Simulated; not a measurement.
Reactions of CH4F2NNb (`[CH3][Nb](=[NH])([F])[F]`).

Isolated molecules relaxed with PBE0-D4/def2-TZVP; ΔE leaves out vibrations. CCSD(T)/CBS adds triple-zeta CCSD(T) − MP2 to the extrapolated MP2 energy (def2 sets, frozen cores). This one scheme is used for every species. DFT in def2-TZVPP. Elements past krypton have def2 core potentials. For Nb outer-core shells are correlated without core-valence functions, which leaves a few kJ/mol of doubt a bond. Each species was taken in one conformer, which may not be the lowest.

```csv
reaction,HF/CBS(def2) (kJ/mol),ωB97M-V (kJ/mol),B97M-V (kJ/mol)
`[CH3][Nb](=[NH])([F])[F]` + HCl → `[CH3][Nb](=[NH])([F])[Cl]` + H–F,10,10,11
`[CH3][Nb](=[NH])([F])[F]` + NH₃ → `[CH3][Nb](=[NH])([NH2])[F]` + H–F,95,86,96
`[CH3][Nb](=[NH])([F])[F]` + H–F → `[NH]=[Nb]([F])([F])[F]` + CH₄,-195,-184,-197
`[CH3][Nb](=[NH])([F])[F]` + `N[Si]S` → `[NH]=[Nb]([NH2])([F])[F]` + `C[Si]S`,8,5,2
`[CH3][Nb](=[NH])([F])[F]` + NH₃ → `[NH]=[Nb]([NH2])([F])[F]` + CH₄,-111,-107,-110
```

Question: Give the CCSD(T)/CBS values in the same order. (Best estimate.)

Answer: The calculation gave: -3, 73, -170, 3, -106 kJ/mol.

Largest T1 diagnostic: 0.021, for `[NH]=[Nb]([F])([F])[F]`.

Wall times of runs on species here (2 to 11 atoms): PBE0-D4/def2-TZVPP single point (11 runs), 0.15 to 7.5 s each; PBE0-D4/def2-TZVP vibrational analysis (10 runs), 1.2 s to 3.8 min each. They ran on 2 to 4 threads of various AMD EPYC, Arm Neoverse and Intel Xeon processors (where recorded). Some hosts were shared, so the times are rough. The program was a development build.
